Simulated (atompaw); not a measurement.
# PBEsol PAW (atompaw) dataset for Fr (Z = 87), scalar-relativistic all-electron reference.

atompaw 4.2.0.5 input, output lines left out:

```
Fr 87
GGA-PBESOL scalarrelativistic loggrid 2001 logderivrange -4 5 226
7 7 6 4 0 0
7 0 0
7 1 1
6 2 0
0 0 0
c
c
c
c
c
v
v
c
c
c
c
v
v
c
c
c
v
c
2
3.00 2.70 2.75 2.40
n
n
y
0.35
n
custom polynom vanderbiltortho besselshape
3 0 troulliermartins
2.70
3.00
2.45
3.00
3.00
3.00
```

All-electron outer shells of the reference configuration (PBEsol, scalar-relativistic, ld1.x):

```tsv
shell	level (eV)	outermost node (bohr)	outermost maximum (bohr)
5p	-145.02	0.44	0.79
5d	-59.13	0.47	0.90
6s	-30.05	0.88	1.58
6p	-13.71	1.01	1.93
7s	-2.88	2.11	4.41
7p	-1.26	2.77	7.18
6d	-0.99	1.28	3.57
```

Calculated quality:

| Quantity | Value |
| --- | --- |
| Cutoffs needed | 8 Ry and 15 Ry (the cutoffs (Ry, on a coarse ladder) from which the occupation-weighted sum of valence levels, in a spherical-Bessel basis at the reference potential, stays within 10 and 1 mRy of its value at 400 Ry) |
| Ghost test | no extra level below or beside the all-electron valence levels (s, p, d, f tested) (spherical-Bessel basis up to 400 Ry, 20 bohr box) |
| Lowest eigenvalue of the overlap operator | 0.24 (s channel) |
| Overlap eigenvalues printed by atompaw (projector basis) | 0.41, 1.17, 1.8, 69, 2.13e+03, 5.74e+04 |
| Share of each valence orbital outside the PAW sphere | 6s 3 %, 7s 93 %, 6p 15 %, 7p 98 %, 6d 86 % |

Generation and tests took about 11 s on one core of a shared server CPU.
